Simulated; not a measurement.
Reactions of B2H5NSi (`BN1B[SiH2]1`).

Calculated with an electronic-structure code (gas phase, PBE0-D4/def2-TZVP geometries, no zero-point term in ΔE). CBS: MP2 limit from def2 TZ/QZ plus the TZ coupled-cluster correction, frozen cores. This one scheme is used for every species. Functionals use def2-TZVPP. B3LYP here is the variant with VWN-RPA as its local correlation; programs differ in this. Elements past krypton have def2 core potentials. For Ge, In, Sn outer-core shells are correlated without core-valence functions, which leaves a few kJ/mol of doubt a bond. Scalar relativity is left out up to krypton. One conformer a species, not always the lowest.

```
                                                                       reaction  B3LYP-D4 (kJ/mol)  B2PLYP (kJ/mol)  HF/CBS(def2) (kJ/mol)  r2SCAN-D4 (kJ/mol)  CCSD(T)/CBS(def2) (kJ/mol)
                `BN1B[SiH2]1` + `S[CH2][GeH3]` → `BS[CH2][GeH3]` + `B1N[SiH2]1`                -17              -17                      7                 -27                         -20
                `BN1B[SiH2]1` + `CCNC(C)(C)C` → `BN(CC)C(C)(C)C` + `B1N[SiH2]1`                -60              -59                    -28                 -65                         -66
                          `BN1B[SiH2]1` + `[SiH3]S` → `BS[SiH3]` + `B1N[SiH2]1`                 -1               -2                     17                  -9                          -5
                      `BN1B[SiH2]1` + `CC(C)(C)C` → `BC(C)(C)C` + `CN1B[SiH2]1`                125              127                    140                 123                         128
                                    `BN1B[SiH2]1` + `CC` → `BC` + `CN1B[SiH2]1`                101              103                    114                  98                         102
            `BN1B[SiH2]1` + `OB[SiH2][AlH2]` → `BOB[SiH2][AlH2]` + `B1N[SiH2]1`                -30              -27                    -21                 -31                         -25
        `BN1B[SiH2]1` + `[CH3][InH][CH2]F` → `[BH2][InH][CH2]F` + `CN1B[SiH2]1`                142              146                    150                 140                         144
                `BN1B[SiH2]1` + `C[CH2][GeH3]` → `B[CH2][GeH3]` + `CN1B[SiH2]1`                 77               78                     92                  72                          77
                    `BN1B[SiH2]1` + `CN[SiH2]F` → `BN(C)[SiH2]F` + `B1N[SiH2]1`                -45              -45                    -28                 -49                         -49
`BN1B[SiH2]1` + `[CH3][SnH]([OH])[OH]` → `[BH2][SnH]([OH])[OH]` + `CN1B[SiH2]1`                157              160                    163                 159                         160
```

Largest T1 diagnostic: 0.017, for `BOB[SiH2][AlH2]`.

Wall-clock times of runs on species here (6 to 24 atoms): PBE0-D4/def2-TZVPP single point (23 runs), 0.65 to 15 s each on 2 to 4 threads, plus one NVIDIA H100 GPU for 3 of the runs; B3LYP-D4/def2-TZVPP single point (23 runs), 0.9 to 22 s each on 2 to 4 threads, plus one NVIDIA H100 GPU for 3 of the runs; r2SCAN-D4/def2-TZVPP single point (23 runs), 1.1 to 18 s each on 2 to 4 threads, plus one NVIDIA H100 GPU for 3 of the runs; PBE0-D4/def2-TZVP relaxation (23 runs), 2.7 s to 2.9 min each on 2 to 4 threads, plus one NVIDIA H100 GPU for 4 of the runs; CCSD(T)/def2-TZVPP single point (23 runs), 6 s to 18 min each on 2 to 4 threads, plus one NVIDIA H100 GPU for 5 of the runs; PBE0-D4/def2-TZVP vibrational analysis (15 runs), 20 s to 4.4 min each on 2 to 4 threads. They ran on various AMD EPYC and Arm Neoverse processors (where recorded). Some hosts and some GPUs were shared, and the program was a development build.
